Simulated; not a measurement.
A set of 12 reactions (ligand exchange), with CCSD(T)/CBS values in kJ/mol:

```csv
reaction,ΔE
`P[SeH]` + `N[SiH3]` → `[SiH3]NP` + H₂Se,32.8
`O[SiH](O)S[SiH3]` + `O[Si](O)(F)F` → `O[SiH](O)O[Si](O)(F)F` + `[SiH3]S`,-70.1
`O[Si]1([SiH3])[SiH2][SiH2]1` + `[OH][Al]([O][SiH3])[O][SiH3]` → `[SiH3][O][Al]([O][SiH3])[O][SiH3]` + `O[SiH]1[SiH2][SiH2]1`,-89.5
`[GeH3]/[CH]=C\Br` + `CC(O)=S` → `CC(=S)[O][GeH3]` + `C=CBr`,-4.4
`CN([SiH2]O)[SiH2]Cl` + `CO[SiH](O)O` → `CO[SiH](O)O[SiH2]O` + `CN[SiH2]Cl`,-66.9
`[CH3][AlH][SiH2]C` + `[OH][GeH3]` → `C[SiH2][O][GeH3]` + `[CH3][AlH2]`,-110.9
`[SiH3][SiH2]BCl` + `OB(Cl)CF` → `FCB(Cl)O[SiH3]` + `[SiH3]BCl`,-90.1
`[Li][S]C` + `CNC` → `[Li][N](C)C` + CH₃SH,93.1
`[SiH3]C1(Cl)C[SiH2]1` + H₂Te → `[SiH3][TeH]` + `ClC1C[SiH2]1`,-49.1
`O[SiH2]C[Si](O)(O)O` + `O[SiH2][SiH3]` → `O[SiH2]O[SiH2][SiH3]` + `C[Si](O)(O)O`,-107.4
`BC[SiH2]F` + `C=CCN` → `BNCC=C` + `C[SiH2]F`,-147.4
`N=C([SiH3])[SiH2]N` + H₂Se → `[SiH3][SeH]` + `N=C[SiH2]N`,-70.1
```

Computed with an electronic-structure code on PBE0-D4/def2-TZVP structures; ΔE is electronic, products minus reactants. CCSD(T)/CBS is the MP2 limit (def2-TZVPP, def2-QZVPP) plus CCSD(T) − MP2 in def2-TZVPP, frozen cores. This one scheme is used for every species. DFT in def2-TZVPP. B3LYP here is the variant with VWN-RPA as its local correlation; programs differ in this. def2 core potentials past Kr. For Br, Ge, Li, Se, Te outer-core shells are correlated without core-valence functions, which leaves a few kJ/mol of doubt a bond. Scalar relativity is left out up to krypton. One conformer a species, not always the lowest.

(1) Give the mean, mean absolute and largest difference (level minus CCSD(T)/CBS, kJ/mol) for: PBE-D4, PBE0-D4, B3LYP-D4, ωB97M-V, r2SCAN, PBE0, MP2/def2-TZVPP, SCS-MP2/def2-TZVPP, CCSD(T)/def2-TZVPP, HF/def2-QZVPP, MP2/def2-QZVPP, HF/CBS(def2), MP2/CBS(def2), CCSD/CBS(def2). (Estimate.)

The largest T1 diagnostic in the set is 0.017, for `CC(O)=S` (customary mark 0.02).

CCSD(T)/CBS is a level of theory with its own doubt, and the functionals carry their triple-zeta basis error, so these figures describe this set and don't rank the functionals.

Answers

(1) Computed: 
| level | mean | mean absolute | largest |
| --- | --- | --- | --- |
| PBE-D4 | 10.1 | 13.0 | 28.7 |
| PBE0-D4 | 6.7 | 8.0 | 20.5 |
| B3LYP-D4 | -2.2 | 3.3 | -8.4 |
| ωB97M-V | -0.6 | 2.2 | -4.9 |
| r2SCAN | 1.9 | 3.8 | 10.4 |
| PBE0 | 5.6 | 8.0 | 20.2 |
| MP2/def2-TZVPP | -1.6 | 3.0 | -7.7 |
| SCS-MP2/def2-TZVPP | -5.0 | 5.4 | -12.8 |
| CCSD(T)/def2-TZVPP | -0.5 | 2.3 | -5.5 |
| HF/def2-QZVPP | -16.6 | 20.0 | -45.3 |
| MP2/def2-QZVPP | -1.7 | 2.9 | -8.9 |
| HF/CBS(def2) | -16.8 | 20.2 | -45.6 |
| MP2/CBS(def2) | -1.1 | 3.2 | -8.3 |
| CCSD/CBS(def2) | -2.4 | 3.1 | -7.0 |

Wall times of runs on species here (3 to 16 atoms): PBE-D4/def2-TZVPP single point (47 runs), 0.3 to 12 s each on 2 to 8 threads, plus one NVIDIA H100 GPU for 5 of the runs; B97M-V/def2-TZVPP single point (37 runs), 0.9 to 17 s each on 2 to 8 threads, plus one NVIDIA H100 GPU for one of the runs; CCSD(T)/def2-QZVPP single point (8 runs), 3 s to 6.2 min each on 2 to 4 threads, plus one NVIDIA H100 GPU for one of the runs; PBE0-D4/def2-TZVP vibrational analysis (37 runs), 1.5 s to 4.2 min each on 2 to 8 threads, plus one NVIDIA H100 GPU for one of the runs. They ran on various AMD EPYC, Arm Neoverse and Intel Xeon processors (where recorded). Some hosts and some GPUs were shared, so the times are rough. The program was a development build.
